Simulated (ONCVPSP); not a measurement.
## PBE ONCV dataset for O, scalar-relativistic all-electron reference.

```json
{
 "Element": "O",
 "Generator": "ONCVPSP 4.0.1",
 "Type": "optimised norm-conserving Vanderbilt (ONCV)",
 "Functional": "PBE",
 "Relativity": "scalar-relativistic",
 "Frozen core": "[He]",
 "Valence charge": "6",
 "Reference configuration": "2s2 2p4",
 "Partial waves": "2s: rc 0.90 bohr, ncon 5, nbas 9, qcut 7.6 1/bohr, 3 projectors, debl 3.9 Ha; 2p: rc 2.10 bohr, ncon 4, nbas 7, qcut 6.2 1/bohr, 3 projectors, debl 0.8 Ha; d scattering state at 0.05 Ha: rc 2.15 bohr, ncon 5, nbas 10, qcut 5.1 1/bohr, 2 projectors, debl 0.5 Ha",
 "Local potential": "polynomial inside 0.85 bohr (lpopt 5, dvloc0 4 Ha)",
 "Core correction": "none"
}
```

(1) Estimate the cutoffs (Ha) at which the residual kinetic energy of the hardest occupied pseudo-wave falls to 1 and 0.1 mHa per electron.

(2) Does the potential have ghost states?

(3) Which valence shell sets the plane-wave cutoff?

(4) Tests: 2s2 2p3; 2s2 2p2; 2s2 2p1; 2s2 2p3.5. Which has the largest error in its energy relative to the reference configuration, and how large is it?

Results:

(1) 99 Ha and 251 Ha.

(2) Ghosts flagged at negative energy: s at -37840.3 eV; GHOST(+) flags only above 600 eV. A true bound ghost makes a file unfit for plane-wave use.

(3) 2s: 99 Ha for 1 mHa per electron, against 15 Ha for 2p.

(4) 2s2 2p1, with +3537 meV (all-electron minus pseudo) on +103.89 eV.

The ONCVPSP run behind this took 4.7 s on one thread (processor not recorded).
